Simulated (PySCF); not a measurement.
Electrostatic solvation of a mixed set.

Computed with PySCF at CAM-B3LYP/def2-SVPD, non-relativistic, each on one gas-phase PBE0-D3(BJ)/def2-SVP geometry that isn't relaxed in the solvent. The solvent is an IEF-PCM continuum (cavity from Bondi-type radii × 1.2). Specific hydrogen bonds and non-electrostatic terms are outside this model.

**Question.** Order them by E(solvent) − E(gas) in chloroform (ε = 4.711), most negative first (kcal/mol).
A. `[CH3:1][C:2](=[O:3])[c:4]1[cH:5][n:6][s:7][cH:8]1` with C1–C2–C4–C5 0°
B. `[CH:1]#[C:2][CH2:3][CH2:4][CH3:5]` with C2–C3–C4–C5 180° (1-pentyne)
C. `[BH2:1][PH2+:2][SiH2:3][N:4]([CH3:5])[CH3:6]` (charge +1) with H–B1–P2–Si3 90° and -85°, B1–P2–Si3–N4 48°, P2–Si3–N4–C5 -80°
D. `[F:1][C:2]([F:3])=[C:4]([F:5])/[CH:6]=[C:7](/[F:8])[CH2:9][Cl:10]` with C2–C4–C6–C7 -179°, C6–C7–C9–Cl10 -110°
E. `CC#CC#Cc1cc(=O)c1=O`
F. `[CH3:1][C:2](=[O:3])[N:4]([CH3:5])[C:6]([CH3:7])=[O:8]` with C1–C2–N4–C5 1°, C2–N4–C6–C7 1°

**Answer.** C (-41.1), E (-7.0), F (-6.0), A (-5.5), D (-3.1), B (-2.3).

| SMILES | charge | ΔE (kcal/mol) | polarisation term (kcal/mol) | HOMO shift (eV) | dipole gas (D) | dipole solvent (D) | atoms | lowest singlet, gas (eV) | lowest singlet, solvent (eV) |
| --- | --- | --- | --- | --- | --- | --- | --- | --- | --- |
| B[PH2+][SiH2]N(C)C | 1 | -41.1 | -41.8 | +3.16 | – | – | 18 | 3.72 | 3.85 |
| CC#CC#Cc1cc(=O)c1=O | 0 | -7.0 | -8.1 | -0.01 | 7.29 | 8.82 | 15 | 2.93 | 3.03 |
| CC(=O)N(C)C(C)=O | 0 | -6.0 | -6.8 | -0.02 | 3.06 | 3.79 | 17 | 5.15 | 5.22 |
| CC(=O)c1cnsc1 | 0 | -5.5 | -6.3 | +0.06 | 1.11 | 1.41 | 13 | 4.07 | 4.18 |
| FC(F)=C(F)/C=C(/F)CCl | 0 | -3.1 | -3.5 | +0.20 | 1.76 | 2.24 | 13 | 5.43 | 5.24 |
| C#CCCC | 0 | -2.3 | -2.5 | -0.10 | 0.85 | 1.06 | 13 | 6.52 | 6.58 |

The ion comes first with 41.1 kcal/mol, the neutral species gain 7.0 at most. The polarisation term is half the interaction of the solute with the induced surface charges. No dipole is given for ions, as it depends on the origin. Singlets are vertical TDDFT energies (frozen core, non-equilibrium response), the lowest in each medium.

Cost: 12 timed runs behind this (TDDFT CAM-B3LYP/def2-SVPD; inputs of 13 to 18 atoms) needed 32 s to 3 min of wall time each (median 71 s), on 1 to 2 threads of various AMD EPYC and Intel Xeon processors (where recorded). Some hosts were shared with other jobs, which can slow a run.
